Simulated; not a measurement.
Computed with an electronic-structure code on PBE0-D4/def2-TZVP structures; ΔE is electronic, products minus reactants. CBS: MP2 limit from def2 TZ/QZ plus the TZ coupled-cluster correction, frozen cores. This one scheme is used for every species. Functionals use def2-TZVPP. B3LYP here is the variant with VWN-RPA as its local correlation; programs differ in this. def2 core potentials past Kr. For W outer-core shells are correlated without core-valence functions, which leaves a few kJ/mol of doubt a bond. Each species was taken in one conformer, which may not be the lowest.

Consider the ligand exchange at a W–O bond: `C[O][W](=[NH])(=[NH])[Cl]` + NH₃ → `[NH]=[W](=[NH])([NH2])[Cl]` + CH₃OH.

Q: Is it downhill or uphill in electronic energy at CCSD(T)/CBS, and by how much? (Best estimate.)

A: Computed: Uphill: ΔE = +28.3 kJ/mol.

Q: What do these levels give: LDA (SPW92), PBE-D4, r2SCAN-D4, PBE0-D4, B3LYP, r2SCANh, RPA@PBE/def2-TZVPP, CCSD(T)/def2-SVP, CCSD(T)/def2-TZVPP, HF/def2-QZVPP, SCS-MP2/def2-QZVPP, CCSD/CBS(def2)? (Estimate.)

A: The calculation gave: LDA (SPW92) 29.1, PBE-D4 31.6, r2SCAN-D4 34.7, PBE0-D4 28.5, B3LYP 31.3, r2SCANh 32.2, RPA@PBE/def2-TZVPP 30.5, CCSD(T)/def2-SVP 33.2, CCSD(T)/def2-TZVPP 30.4, HF/def2-QZVPP 30.0, SCS-MP2/def2-QZVPP 30.0, CCSD/CBS(def2) 26.4 kJ/mol.

Largest T1 diagnostic among the species: 0.020.

At CCSD(T), def2-SVP lies +4.9 kJ/mol from the extrapolated value and def2-TZVPP +2.2 kJ/mol. Leaving LDA and LC-ωPBE aside and taking each functional with its dispersion term where it has one, the values, not all of them listed here, spread over 9.8 kJ/mol, from HSE06-D4 to B97M-V.

Wall-clock times of runs on species here (4 to 11 atoms): PBE-D4/def2-TZVPP single point (4 runs), 1.1 to 7.5 s each on 2 to 4 threads, plus one NVIDIA H100 GPU for one of the runs; CCSD(T)/def2-QZVPP single point (2 runs), 10 to 87 s each on 2 threads. They ran on AMD EPYC 7R13 or Arm Neoverse V2 (where recorded). Some hosts and some GPUs were shared, so the times are rough. The program was a development build.
